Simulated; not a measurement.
Species: Nd I. Configuration: [Xe] 4f4 6s2. Calculated with a radial shooting solver on a logarithmic mesh with Libxc functionals: scalar-relativistic Kohn-Sham, RPBE, spin-polarised, spherical densities, finite nucleus; open shells are filled with parallel spins first (spin-orbit coupling, left out, can overturn this in heavy ions); Fermi nuclear charge, rms radius 4.9123 fm.

Local quantities along the radius. ELF = 1/(1 + alpha^2) is the electron localisation function; alpha = (tau - tau_W)/tau_unif compares the Pauli kinetic energy density with that of the uniform gas (summed over spins); r v_xc is r times the local exchange-correlation potential of spin up (hartree bohr); -r V(r) is the screened charge that the Kohn-Sham potential of spin up presents (atomic units). tau is taken from the large components.

| r (bohr) | ELF | alpha | r v_xc | -r V(r) |
|---|---|---|---|---|
| 0.001814 | 0.999 | 0.02566 | -0.1486 | 59.45 |
| 0.002129 | 0.999 | 0.02679 | -0.1626 | 59.34 |
| 0.002478 | 0.999 | 0.02824 | -0.1779 | 59.22 |
| 0.002885 | 0.999 | 0.03014 | -0.1953 | 59.08 |
| 0.003386 | 0.999 | 0.03277 | -0.2160 | 58.91 |
| 0.003941 | 0.999 | 0.03608 | -0.2379 | 58.73 |
| 0.004625 | 0.998 | 0.04070 | -0.2633 | 58.50 |
| 0.005385 | 0.998 | 0.04659 | -0.2896 | 58.25 |
| 0.006319 | 0.997 | 0.05509 | -0.3191 | 57.95 |
| 0.007356 | 0.996 | 0.06636 | -0.3487 | 57.61 |
| 0.008564 | 0.993 | 0.08234 | -0.3790 | 57.23 |
| 0.01005 | 0.989 | 0.1071 | -0.4109 | 56.76 |
| 0.0117 | 0.980 | 0.1427 | -0.4401 | 56.26 |
| 0.01373 | 0.961 | 0.2011 | -0.4682 | 55.65 |
| 0.01598 | 0.923 | 0.2896 | -0.4909 | 55.00 |
| 0.01876 | 0.838 | 0.4390 | -0.5094 | 54.22 |
| 0.02184 | 0.697 | 0.6588 | -0.5212 | 53.38 |
| 0.02542 | 0.520 | 0.9602 | -0.5282 | 52.45 |
| 0.02983 | 0.375 | 1.291 | -0.5349 | 51.34 |
| 0.03473 | 0.324 | 1.445 | -0.5529 | 50.17 |
| 0.04075 | 0.367 | 1.313 | -0.6026 | 48.84 |
| 0.04744 | 0.487 | 1.026 | -0.6784 | 47.45 |
| 0.05568 | 0.635 | 0.7578 | -0.7657 | 45.85 |
| 0.06481 | 0.726 | 0.6145 | -0.8366 | 44.17 |
| 0.07546 | 0.744 | 0.5860 | -0.8849 | 42.36 |
| 0.08855 | 0.674 | 0.6949 | -0.9048 | 40.30 |
| 0.1031 | 0.519 | 0.9631 | -0.8961 | 38.20 |
| 0.121 | 0.362 | 1.327 | -0.8802 | 35.86 |
| 0.1408 | 0.345 | 1.377 | -0.9151 | 33.56 |
| 0.1653 | 0.484 | 1.033 | -1.034 | 31.11 |
| 0.1924 | 0.658 | 0.7214 | -1.152 | 28.73 |
| 0.224 | 0.748 | 0.5811 | -1.220 | 26.32 |
| 0.2628 | 0.718 | 0.6266 | -1.208 | 23.78 |
| 0.306 | 0.513 | 0.9743 | -1.115 | 21.39 |
| 0.3591 | 0.241 | 1.774 | -0.9792 | 18.88 |
| 0.418 | 0.245 | 1.757 | -1.018 | 16.64 |
| 0.4906 | 0.525 | 0.9517 | -1.213 | 14.44 |
| 0.5711 | 0.720 | 0.6243 | -1.339 | 12.38 |
| 0.6648 | 0.733 | 0.6040 | -1.371 | 10.44 |
| 0.7802 | 0.609 | 0.8016 | -1.303 | 8.612 |
| 0.9083 | 0.408 | 1.204 | -1.189 | 7.095 |
| 1.066 | 0.298 | 1.536 | -1.102 | 5.750 |
| 1.241 | 0.379 | 1.281 | -1.113 | 4.728 |
| 1.456 | 0.571 | 0.8675 | -1.141 | 3.836 |
| 1.695 | 0.660 | 0.7177 | -1.119 | 3.116 |
| 1.973 | 0.599 | 0.8184 | -1.029 | 2.499 |
| 2.316 | 0.374 | 1.293 | -0.8775 | 1.945 |
| 2.696 | 0.165 | 2.248 | -0.7408 | 1.526 |
| 3.164 | 0.110 | 2.845 | -0.6483 | 1.199 |
| 3.683 | 0.225 | 1.857 | -0.6901 | 1.061 |
| 4.322 | 0.624 | 0.7757 | -0.7484 | 0.9701 |
| 5.032 | 0.896 | 0.3404 | -0.7137 | 0.8349 |
| 5.858 | 0.965 | 0.1909 | -0.5705 | 0.6286 |
| 6.874 | 0.979 | 0.1464 | -0.4892 | 0.5119 |
| 8.003 | 0.976 | 0.1561 | -0.5297 | 0.5373 |
| 9.391 | 0.949 | 0.2311 | -0.4146 | 0.4165 |
| 10.93 | 0.827 | 0.4568 | -0.2703 | 0.2707 |
| 12.83 | 0.376 | 1.288 | -0.1547 | 0.1548 |

On this mesh the ELF has minima near r = 0.035, 0.14, 0.36, 1.1, 3.2 bohr, which separate the shells, and maxima near 0.075 (0.74), 0.22 (0.75), 0.66 (0.73), 1.7 (0.66), 6.9 (0.98).

Run time: the run behind this took 0.31 s (wall time) on one thread of Intel Xeon Platinum 8488C. The host was shared with other jobs, which can slow a run.
